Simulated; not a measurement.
Relative energy of two structures of BFGa2H2Si

We compare X, a singlet given by its coordinates, with Y, a singlet given by its coordinates. Both are isolated molecules in the gas phase, relaxed with PBE0-D3(BJ)/pcseg-1.

X (Å):

```xyz
7

B     0.1729    1.1411    0.4026
F    -1.2560   -1.0021   -1.3692
Ga    1.1285    1.5235   -1.2053
Ga    0.2455    1.9589    2.3764
Si   -1.0073   -0.2103    0.0514
H    -1.9848   -0.8791    0.9572
H     1.9645    1.9161   -2.4579
```

Close contacts (Å): B1–Ga3 1.91, B1–Ga4 2.14, B1–Si5 1.83, F2–Si5 1.65, Ga3–Si5 3.02, Ga3–H7 1.56, Si5–H6 1.49.

Y (Å):

| atom | x (Å) | y (Å) | z (Å) |
| --- | --- | --- | --- |
| B | -2.3160 | -1.9033 | -0.5434 |
| F | -3.3644 | -2.6829 | -0.7611 |
| Ga | 0.5186 | 0.0138 | -0.0927 |
| Ga | -1.7862 | -0.2124 | 0.5015 |
| Si | -0.4537 | -1.8480 | -1.1168 |
| H | 0.1849 | -2.8325 | -2.0361 |
| H | 1.8734 | 0.7500 | -0.0081 |

Close contacts (Å): B1–F2 1.32, B1–Ga4 2.06, B1–Si5 1.95, Ga3–Ga4 2.39, Ga3–Si5 2.34, Ga3–H7 1.54, Si5–H6 1.49.

**Question.** Estimate E(Y) − E(X) at the level CCSD(T)/def2-SVP + ΔMP2/def2-TZVPP.

**Answer.** Calculated at CCSD(T)/def2-SVP + ΔMP2/def2-TZVPP: E(Y) − E(X) = −7.6 kcal/mol, so structure Y lies lower.

The same difference at several levels:

| level | geometry | E(Y) − E(X) (kcal/mol) | departure from the last row (kcal/mol) | job, with rough time for the two |
| --- | --- | --- | --- | --- |
| PBE0-D3(BJ)/pcseg-1 | PBE0-D3(BJ)/pcseg-1 | −11.8 | −4.2 | optimisation, 54 s |
| HF/def2-SVP | PBE0-D3(BJ)/pcseg-1 | −2.7 | +4.8 | part of the CCSD(T) run |
| MP2/def2-SVP | PBE0-D3(BJ)/pcseg-1 | −11.4 | −3.9 | part of the CCSD(T) run |
| CCSD(T)/def2-SVP | PBE0-D3(BJ)/pcseg-1 | −11.1 | −3.6 | single point |
| CCSD(T)/def2-SVP + ΔMP2/def2-TZVPP | PBE0-D3(BJ)/pcseg-1 | −7.6 |  | single point, 59 s |

None of the levels shown reverses the order. The largest departure from CCSD(T)/def2-SVP + ΔMP2/def2-TZVPP is that of HF/def2-SVP, 4.8 kcal/mol. Levels run at GFN2-xTB geometries aren't shown. The last row adds to CCSD(T) the change of the MP2 difference between the two basis sets, here +3.6 kcal/mol, a large step that makes the value less sure.

With harmonic frequencies from PBE0-D3(BJ)/pcseg-1 (ideal gas, rigid rotor, one conformer each, 298.15 K, 1 atm): the zero-point term adds −0.2 kcal/mol; ΔH is −7.9 and ΔG −6.2 kcal/mol.

The correlated steps freeze 25 core orbitals; the filled d shell of Ga is correlated, in a basis made for valence electrons. Run with an electronic-structure code; the last row on 2 threads of Intel(R) Xeon(R) Platinum 8259CL CPU @ 2.50GHz (Skylake/Cascade Lake) on a shared host.
